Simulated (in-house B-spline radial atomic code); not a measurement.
Inner levels of seaborgium as electrons are removed. A shift is the extra binding of the orbital against the neutral atom ([Rn] 5f14 6d3/2(4) 7s2). The density at the nucleus is averaged over the nuclear charge. Computed with a radial B-spline atomic code at the basis-set limit: Dirac-Hartree-Fock, jj configuration that fills j = l - 1/2 first, finite nuclei.

A number in brackets counts the electrons of a j subshell.

```
 ion           configuration  shift of 4f7/2 (eV)  shift of 3p1/2 (eV)  shift of 6p1/2 (eV)  radius of 4f7/2 (bohr)  radius of 3p1/2 (bohr)  radius of 6p1/2 (bohr)  Σ<r²> (bohr²)  change of density at nucleus (bohr⁻³)
  Sg  [Rn] 5f14 6d3/2(4) 7s2                    0                    0                    0                 0.27836                 0.10935                  1.2033         85.573                                      -
 Sg+  [Rn] 5f14 6d3/2(3) 7s2               9.6436               9.6544                9.244                 0.27836                 0.10935                  1.1967         72.386                                  328.2
Sg2+  [Rn] 5f14 6d3/2(3) 7s1               18.485               18.494               18.107                 0.27836                 0.10935                  1.1954         60.523                                 -280.3
Sg3+      [Rn] 5f14 6d3/2(3)               28.215               28.226               27.801                 0.27835                 0.10935                  1.1935         50.871                                -1073.3
Sg4+      [Rn] 5f14 6d3/2(2)               41.421               41.469               40.122                 0.27835                 0.10935                  1.1834         45.417                                 -942.8
Sg5+      [Rn] 5f14 6d3/2(1)                55.63               55.736                53.19                 0.27834                 0.10935                  1.1727         40.827                                 -779.3
Sg6+               [Rn] 5f14               70.725               70.908               66.891                 0.27833                 0.10935                  1.1615         36.834                                 -584.9
Sg7+  [Rn] 5f5/2(6) 5f7/2(7)               95.059               95.714               86.566                 0.27853                 0.10935                  1.1411         34.839                                  -12.7
Sg8+  [Rn] 5f5/2(6) 5f7/2(6)               120.57               121.79                106.9                  0.2785                 0.10935                  1.1216         33.029                                  602.5
Sg9+  [Rn] 5f5/2(6) 5f7/2(5)               147.18               149.07               127.86                 0.27845                 0.10935                  1.1031          31.37                                 1258.6
```

Time and hardware: 10 timed runs behind this took 1.2 to 2.5 s of wall time each (median 1.6 s), on one thread (processor not recorded).
